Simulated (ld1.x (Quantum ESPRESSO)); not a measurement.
**LDA (PZ) PAW dataset for erbium (Er), scalar-relativistic all-electron reference.**

| Quantity | Value |
| --- | --- |
| Element | erbium |
| Generator | ld1.x (Quantum ESPRESSO) 7.5 |
| Type | PAW |
| Functional | LDA (PZ) |
| Relativity | scalar-relativistic |
| Frozen core | [Kr] 4d10 |
| Valence charge | 22 |
| Reference configuration | 4f12 5s2 5p6 5d0 6s1 6p0 (charge +1) |
| Partial waves | 5s (bound): rcut 1.70, rcutus 2.30 bohr; 6s (bound): rcut 1.70, rcutus 2.30 bohr; 5p (bound): rcut 1.95, rcutus 2.15 bohr; 6p (bound, empty): rcut 1.95, rcutus 2.15 bohr; 5d (bound, empty): rcut 2.55, rcutus 3.30 bohr; 5d channel at 0.1 Ry: rcut 2.55, rcutus 3.30 bohr; 4f (bound): rcut 0.85, rcutus 0.95 bohr; 4f channel at 1.5 Ry: rcut 0.85, rcutus 0.95 bohr |
| Local potential | all-electron potential smoothed inside 2.85 bohr (lloc = -1) |
| Core correction | Bessel-smoothed model core inside 0.45 bohr |
| Augmentation charge | PSQ, inside the norm-conserving radii |

All-electron outer shells of the reference configuration (LDA (PZ), scalar-relativistic, ld1.x):

| shell | level (eV) | outermost node (bohr) | outermost maximum (bohr) |
| --- | --- | --- | --- |
| 4p | -320.58 | 0.27 | 0.49 |
| 4d | -171.85 | 0.25 | 0.51 |
| 5s | -58.76 | 0.60 | 1.11 |
| 5p | -33.24 | 0.65 | 1.28 |
| 4f | -10.02 | – | 0.51 |
| 6s | -9.34 | 1.51 | 3.14 |
| 5d | -6.95 | 0.73 | 2.00 |
| 6p | -5.62 | 1.84 | 4.08 |

Estimate the cutoffs (Ry, on a coarse ladder) from which the occupation-weighted sum of valence levels, in a spherical-Bessel basis at the reference potential, stays within 10 and 1 mRy of its value at 400 Ry.

230 Ry and over 300 Ry.

What does a ghost test show?

No extra level below or beside the all-electron valence levels (s, p, d, f tested).

Is the overlap operator S = 1 + Σ q|β⟩⟨β| positive definite (Bessel basis up to 400 Ry)?

Yes: its lowest eigenvalue is 0.12 (s channel).

Which valence shell sets the plane-wave cutoff?

4f: its level needs 230 Ry to come within 1 mRy, against 18 Ry for 6s.

Its largest configuration-test error is +25 meV (4f11 5s2 5p6 5d0 6s0 6p0). Test run stopped at test 5 of 9 (negative rho).

The run behind this took 2.1 s of wall time on one thread (processor not recorded).
